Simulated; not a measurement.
`[OH][Zn][B](F)F` + CH₃SH → `C[S][Zn][OH]` + `FBF`  (cleavage of the Zn–B bond)

Isolated molecules relaxed with PBE0-D4/def2-TZVP; ΔE leaves out vibrations. CCSD(T)/CBS adds triple-zeta CCSD(T) − MP2 to the extrapolated MP2 energy (def2 sets, frozen cores). This one scheme is used for every species. Functionals use def2-TZVPP. B3LYP here is the variant with VWN-RPA as its local correlation; programs differ in this. Scalar relativity is left out up to krypton. One conformer a species, not always the lowest.

| level | ΔE (kJ/mol) | difference from CCSD(T)/CBS |
| --- | --- | --- |
| PBE0-D4 | -82.5 | 9.2 |
| B3LYP-D4 | -82.3 | 9.4 |
| PBE | -73.1 | 18.6 |
| r2SCAN | -83.4 | 8.3 |
| PBE0 | -81.2 | 10.5 |
| B3LYP | -79.8 | 11.9 |
| HF/def2-TZVPP | -102.8 | -11.1 |
| SCS-MP2/def2-TZVPP | -89.8 | 1.9 |
| CCSD/def2-TZVPP | -85.6 | 6.1 |
| HF/CBS(def2) | -105.0 | -13.3 |
| CCSD(T)/CBS | -91.7 | 0 |

Largest T1 diagnostic among the species: 0.016.

From PBE to PBE0 (25 % exact exchange), in def2-TZVPP and without D4, ΔE moves by −8.1 kJ/mol. In def2-TZVPP, CCSD(T) changes the Hartree–Fock value by +18.2 kJ/mol (the triples alone add +1.0 kJ/mol) and MP2 changes it by +11.5 kJ/mol.

CCSD(T)/CBS has its own doubt, a few kJ/mol, so smaller differences from it don't rank the levels.

Wall times of runs on species here (4 to 8 atoms): PBE0-D4/def2-TZVPP single point (4 runs), 0.35 to 1.9 s each; PBE0-D4/def2-TZVP relaxation (4 runs), 2.7 to 47 s each. They ran on 2 to 4 threads of various Arm Neoverse and Intel Xeon processors (where recorded). Some hosts were shared, and the program was a development build.
